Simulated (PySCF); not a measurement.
ClCs (SMILES [Cl][Cs]), singlet, geometry from GFN2-xTB (such geometries of metal compounds can be far from the true shape) (core potentials on Cs), with bond 2-1 at 2.0 times its length.

PySCF was given this input:
```python
from pyscf import gto, scf

mol = gto.M(
    atom='''
Cs   -0.000000   -0.000000   -0.680243
Cl    0.000000    0.000000    5.081813
''',
    basis='def2-svp',
    ecp={'Cs': 'def2-svp'},
    charge=0,
    spin=0,
    verbose=4,
)

mf = scf.RHF(mol)
mf.kernel()
mf.analyze()
```

Q: What dipole moment does HF/def2-SVP run with PySCF give?

A: 25.75 D

Q: Give the total energy at the level HF/def2-SVP.

A: -479.2013 Eh

Q: Estimate the number of basis functions that HF/def2-SVP returns for this input.

A: 42

Q: Give the nuclear repulsion energy at the level HF/def2-SVP.

A: 14.0513 Eh

Q: What is the computed HOMO energy (HF/def2-SVP)?

A: -5.46 eV

Q: What HOMO-LUMO gap does HF/def2-SVP give?

A: 4.24 eV
